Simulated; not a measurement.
Lu2+, configuration [Xe] 4f14 6s1. Method: scalar-relativistic Kohn-Sham, BLYP, spin-polarised, spherical densities, point nucleus; open shells are filled with parallel spins first (spin-orbit coupling, left out, can overturn this in heavy ions); computed with a radial shooting solver on a logarithmic mesh with Libxc functionals.

Radial electron density D(r) = 4 pi r^2 rho(r):

```
   r/bohr * D(r) (the largest magnitude, 129, reaches the edge; | marks zero)
0.0007075 | *
0.0008236 | *
0.0009588 |  *
 0.001116 |  *
 0.001299 |   *
 0.001501 |    *
 0.001747 |     *
 0.002034 |       *
 0.002368 |         *
 0.002757 |           *
 0.003209 |              *
 0.003736 |                 *
 0.004349 |                    *
 0.005063 |                        *
 0.005847 |                           *
 0.006807 |                               *
 0.007925 |                                  *
 0.009226 |                                     *
  0.01074 |                                       *
   0.0125 |                                        *
  0.01456 |                                        *
  0.01695 |                                       *
  0.01973 |                                     *
  0.02278 |                                    *
  0.02652 |                                    *
  0.03088 |                                     *
  0.03594 |                                         *
  0.04185 |                                              *
  0.04871 |                                                   *
  0.05671 |                                                      *
  0.06602 |                                                     *
  0.07686 |                                                 *
  0.08876 |                                            *
   0.1033 |                                         *
   0.1203 |                                          *
     0.14 |                                              *
    0.163 |                                                 *
   0.1898 |                                              *
    0.221 |                                      *
   0.2572 |                             *
   0.2995 |                        *
   0.3458 |                        *
   0.4026 |                           *
   0.4687 |                            *
   0.5456 |                        *
   0.6352 |                  *
   0.7395 |            *
   0.8609 |         *
    1.002 |      *
    1.167 |     *
    1.347 |   *
    1.569 |  *
    1.826 | *
    2.126 |*
    2.475 *
    2.881 *
    3.354 *
    3.905 *
    4.546 *
     5.25 *
    6.112 *
    7.115 *
    8.283 *
```

D(r) has 4 maxima, at r = 0.0131, 0.0595, 0.166, 0.447 bohr, and minima at 0.0253, 0.108, 0.317 bohr, inside which lie 1.91, 11.06, 29.82 electrons.

Cost: the run behind this needed 0.46 s on one thread (processor not recorded).
